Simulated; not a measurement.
`[NH2][GeH]([OH])[F]` + CH₃SH → `C[S][GeH]([NH2])[F]` + H₂O  (ligand exchange at a Ge–O bond)

Gas-phase electronic energies from the program, PBE0-D4/def2-TZVP geometries. CBS: MP2 limit from def2 TZ/QZ plus the TZ coupled-cluster correction, frozen cores. This one scheme is used for every species. Functionals use def2-TZVPP. B3LYP here is the variant with VWN-RPA as its local correlation; programs differ in this. For Ge outer-core shells are correlated without core-valence functions, which leaves a few kJ/mol of doubt a bond. Scalar relativity is left out up to krypton. Each species was taken in one conformer, which may not be the lowest.

`[NH2][GeH]([OH])[F]`:

Z-matrix (Å, degrees):
```
Ge
O 1 1.759
F 1 1.748 2 104.2
N 1 1.798 2 105.4 3 120.3
H 1 1.529 2 115.6 3 -115.0
H 2 0.960 1 111.9 3 28.2
H 4 1.009 1 115.9 2 -48.7
H 4 1.008 1 117.1 2 177.6
```

CH₃SH:

```xyz
6

C    -0.439    0.050   -0.215
S     0.687   -0.176    1.179
H    -0.265    1.000   -0.719
H    -1.444    0.060    0.206
H    -0.368   -0.773   -0.924
H     1.829   -0.161    0.474
```

`C[S][GeH]([NH2])[F]`:

Z-matrix (Å, degrees):
```
C
S 1 1.818
H 1 1.089 2 110.4
H 1 1.089 2 106.6 3 118.8
H 1 1.089 2 110.6 3 -122.1
Ge 2 2.187 1 99.7 3 78.7
F 6 1.742 2 111.5 1 -64.5
N 6 1.822 2 109.4 1 46.5
H 6 1.537 2 109.0 1 178.7
H 8 1.011 6 114.1 2 -160.0
H 8 1.010 6 115.5 2 71.0
```

H₂O:

```xyz
3

O     0.258   -0.163   -0.242
H    -0.585    0.238   -0.469
H     0.327   -0.075    0.711
```

```
   level  ΔE (kJ/mol)
B3LYP-D4         -5.7
  r2SCAN         -3.4
```

Problem. What does CCSD(T)/CBS give? (An estimate is asked.)

Solution. The calculation gave: -7.5 kJ/mol. The listed levels differ from it by 1.8, 4.1 kJ/mol.

Largest T1 diagnostic among the species: 0.012.

The D4 term adds −10.0 kJ/mol with B3LYP and −5.7 kJ/mol with PBE0; it sums over pairs of atoms, weighted by their polarisabilities, and B3LYP, whose exchange is more repulsive, gets the larger term. In def2-TZVPP, CCSD(T) changes the Hartree–Fock value by −16.9 kJ/mol (the triples alone add −3.3 kJ/mol) and MP2 changes it by −20.4 kJ/mol.

CCSD(T)/CBS has its own doubt, a few kJ/mol and more with outer-core shells, so smaller differences from it don't rank the levels.

Wall times of runs on species here (3 to 11 atoms): PBE0-D4/def2-TZVPP single point (4 runs), 0.2 to 7.5 s each on 2 to 4 threads; CCSD(T)/def2-TZVPP single point (4 runs), 0.3 s to 2.9 min each on 2 to 4 threads, plus one NVIDIA H100 GPU for one of the runs; B3LYP-D4/def2-TZVPP single point (4 runs), 0.25 to 11 s each on 2 to 4 threads; PBE0-D4/def2-TZVP vibrational analysis (3 runs), 0.8 s to 2.5 min each on 2 to 4 threads; PBE0-D4/def2-TZVP relaxation (4 runs), 0.8 to 42 s each on 2 to 4 threads, plus one NVIDIA H100 GPU for one of the runs. They ran on various AMD EPYC, Arm Neoverse and Intel Xeon processors (where recorded). Some hosts and some GPUs were shared with other jobs. The program was a development build.
